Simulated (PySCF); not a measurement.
Zero-point energy (kcal/mol) of eight silicon and germanium compounds: PBE-D3(BJ) beside PBE0-D3(BJ), computed with PySCF for isolated molecules in the bases named; differences from unrounded values. The eight are the first of their class met in an unordered collection, after screening for sound electronic states; none was chosen by its value. Each level has its own optimised geometry.

```json
[
 {"molecule": "C2H9FSi2, SMILES CC[SiH2][SiH2]F", "basis": "def2-SVP", "PBE0-D3(BJ)": "64.44", "PBE-D3(BJ)": "62.38", "difference": "-2.06"},
 {"molecule": "C₃H₆F₂Si, SMILES C([SiH3])C=C(F)F", "basis": "def2-SVP", "PBE0-D3(BJ)": "50.56", "PBE-D3(BJ)": "48.77", "difference": "-1.79"},
 {"molecule": "B(SiH3)3 (BH9Si3), SMILES [SiH3]B([SiH3])[SiH3]", "basis": "def2-SVP", "PBE0-D3(BJ)": "48.31", "PBE-D3(BJ)": "46.65", "difference": "-1.66"},
 {"molecule": "CH5Cl2NSi, SMILES [SiH](Cl)(Cl)NC", "basis": "def2-SVP", "PBE0-D3(BJ)": "42.28", "PBE-D3(BJ)": "40.84", "difference": "-1.43"},
 {"molecule": "C3H7ClSi, SMILES C(=C\\[SiH2]Cl)/C", "basis": "def2-SVP", "PBE0-D3(BJ)": "56.17", "PBE-D3(BJ)": "54.31", "difference": "-1.86"},
 {"molecule": "C₂H₄F₂Si₂, SMILES C([Si@@H]([SiH2]F)F)#C", "basis": "def2-SVP", "PBE0-D3(BJ)": "32.42", "PBE-D3(BJ)": "31.23", "difference": "-1.20"},
 {"molecule": "C2H9N3Si, SMILES C/C=N/[SiH](N)N", "basis": "def2-SVP", "PBE0-D3(BJ)": "75.33", "PBE-D3(BJ)": "72.82", "difference": "-2.51"},
 {"molecule": "H9NSi3, SMILES [SiH3]N[SiH2][SiH3]", "basis": "def2-SVP", "PBE0-D3(BJ)": "52.40", "PBE-D3(BJ)": "50.66", "difference": "-1.74"}
]
```

PBE-D3(BJ) lies below PBE0-D3(BJ) in 8 and above it in 0 of the eight; the mean signed difference is -1.78 and the largest -2.51 kcal/mol.
